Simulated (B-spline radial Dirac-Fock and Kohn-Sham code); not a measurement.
# X-ray scattering factor of Th⁶⁵⁺

System: thorium as Th⁶⁵⁺, configuration [Ar] 3d7.

Level of theory: configuration-average Dirac-Fock orbitals; an atomic code on a B-spline grid. f₀ is the Fourier transform of the spherical electron density, S the Waller-Hartree incoherent function, and s = sin θ/λ.

```
s (Å⁻¹)      f₀       S
      0  25.000   0.000
   0.05  24.993   0.006
    0.1  24.972   0.025
   0.15  24.937   0.056
    0.2  24.888   0.100
   0.25  24.825   0.156
    0.3  24.749   0.223
   0.35  24.659   0.303
    0.4  24.555   0.394
   0.45  24.439   0.497
    0.5  24.310   0.611
    0.6  24.015   0.869
    0.7  23.673   1.168
    0.8  23.286   1.503
    0.9  22.859   1.871
      1  22.394   2.268
    1.1  21.896   2.690
    1.2  21.369   3.133
    1.4  20.243   4.067
    1.6  19.049   5.039
    1.8  17.821   6.025
      2  16.588   7.001
    2.5  13.653   9.302
      3  11.142  11.307
    3.5   9.177  12.997
      4   7.738  14.410
      5   6.020  16.613
      6   5.104  18.256
```

f₀ starts at the number of electrons, 25, and has fallen to half at s ≈ 2.73 Å⁻¹. The sum of ⟨r²⟩ over the electrons is 0.3817 bohr².

Values without a named source are computed, but for edge energies of neutral atoms, which are taken from tables.
